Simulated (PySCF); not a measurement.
Species: C₄H₁₁BNP.
Atom-mapped SMILES: `[CH3:1][CH2:2][P@H+:3]([CH3:4])[BH2-:5][C:6]#[N:7]` (hydrogens: H8, H9, H10 on C1; H11, H12 on C2; H13 on P3; H14, H15, H16 on C4; H17, H18 on B5)

Cartesian coordinates in Å at the GFN2-xTB level; atoms count from 1:
```xyz
18
C4H11BNP angstrom
C     -1.678   -1.522    0.411
C     -1.144   -0.431   -0.509
P      0.026    0.667    0.385
C      0.394    1.971   -0.838
B      1.606   -0.187    1.073
C      2.097   -0.814   -0.260
N      2.415   -1.258   -1.272
H     -0.858   -2.131    0.786
H     -2.200   -1.086    1.261
H     -2.370   -2.169   -0.125
H     -0.583   -0.875   -1.338
H     -1.960    0.166   -0.926
H     -0.853    1.340    1.240
H      1.016    1.530   -1.617
H      0.957    2.767   -0.354
H     -0.514    2.378   -1.280
H      1.304   -1.005    1.881
H      2.336    0.666    1.470
```

Method used: PySCF, TDDFT wB97X-D/def2-SVPD, vertical, gas phase, core orbitals frozen in the response.

Ground-to-excited transition dipoles (e·a0, same axes as the geometry; the sign carries no meaning), for the states with f of 0.002 or more among the lowest 8:

```tsv
state	E (eV)	μx	μy	μz
S2	7.424	0.370	-0.262	-0.217
S4	8.127	0.274	0.264	-0.053
S5	8.295	-0.381	0.289	0.046
S6	8.395	-0.121	-0.188	-0.492
S7	8.455	-0.185	-0.158	0.182
S8	8.517	-0.177	0.146	-0.188
```

(1) What oscillator strength does each state have?

(2) What angle do the transition dipoles of S2 and S4 make?

(3) How is the summed strength of these states shared among x, y and z?

(4) What peak molar absorption coefficient would the strongest computed level give as a lone Gaussian band 0.5 eV wide at half height?

Results:

(1) f = (2/3) ΔE |μ|² with ΔE in hartree (27.2114 eV).

| state | \|μ\|² (au) | \|μ\| (D) | f |
| --- | --- | --- | --- |
| S2 | 0.252 | 1.28 | 0.046 |
| S4 | 0.147 | 0.98 | 0.029 |
| S5 | 0.231 | 1.22 | 0.047 |
| S6 | 0.293 | 1.38 | 0.060 |
| S7 | 0.092 | 0.77 | 0.019 |
| S8 | 0.088 | 0.75 | 0.018 |

(2) |cos θ| = |μa·μb| / (|μa| |μb|) = 0.23, so θ ≈ 77° (taken between 0 and 90°, since the signs are arbitrary).

(3) (2/3) Σ ΔE μα² gives 0.086 for x, 0.060 for y and 0.074 for z, 0.220 in all.

(4) ε(max) = 2.175×10⁸ f / FWHM, with the width in cm⁻¹. S6: 2.175×10⁸ × 0.0602 / 4033 ≈ 3200 L mol⁻¹ cm⁻¹.

One conformer stands for the species.

Cost: the TDDFT wB97X-D/def2-SVPD run behind this (18 atoms in its input) took 92 s (wall time) on one thread of Arm Neoverse N1, with a peak memory of 1 GiB. The host was shared with other jobs.
